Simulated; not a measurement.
ZnCNCl₅⁴⁻ (relaxed from a model of [Zn(CN)Cl5]4-, whose bonding it doesn't keep). Total charge -4; singlet. Geometry r2SCAN-D4/def2-SVPD, loosely relaxed, basis def2-TZVPD.

```xyz
8

Zn   -0.429    0.083   -0.113
C    -2.202   -0.458   -0.404
N    -3.305   -0.792   -0.583
Cl    1.559    0.674    0.213
Cl   -2.602    5.595   13.804
Cl    4.860   -5.214  -13.421
Cl   -1.618   13.617   -5.876
Cl    3.738  -13.505    6.379
```

| run | HOMO (eV) | LUMO (eV) |
| --- | --- | --- |
| A | 0.82 | 2.10 |
| B | -1.49 | 3.67 |
| C | 0.64 | 2.25 |
| D | -1.92 | 4.04 |

LC-ωPBE has ω = 0.4 bohr⁻¹. A multiply charged anion in the gas phase is held together partly by the finite basis. In the singlet geometry the species has come apart into loosely held pieces.

Task: The runs used LC-ωPBE, PBE0, r2SCAN0, ωB97M-V. Estimate which is which.

Result: A PBE0 (25 % exact exchange); B ωB97M-V (range-separated); C r2SCAN0 (25 % exact exchange); D LC-ωPBE (range-separated). Exact exchange lowers occupied and raises empty levels; among semilocal functionals meta-GGAs tend to open the gap a little, and such runs are hard to tell apart. The gap grows from 1.29 eV (PBE0) to 5.96 eV (LC-ωPBE). At PBE0-D4/def2-TZVPD, r2SCAN0-D4/def2-TZVPD the highest occupied level of the charge -4 singlet lies above zero (up to 0.82 eV). The electron is either unbound and held by the finite basis, or the level is raised by self-interaction error. The geometry of the charge -4 singlet is only loosely relaxed.

Wall times with 8 atoms in the input: LC-wPBE/def2-TZVPD single point, 9.6 s; PBE0-D4/def2-TZVPD single point, 19 s; r2SCAN0-D4/def2-TZVPD single point, 21 s; wB97M-V/def2-TZVPD single point, 37 s. They ran on 4 threads of Intel Xeon at 2.5 GHz. Launch command: `dft run in.yaml --threads 4 --pin off --events-out ev --progress --plain --max-ram 4787MiB`. This isn't a like-for-like benchmark. The hosts were shared, and the program was a development build.
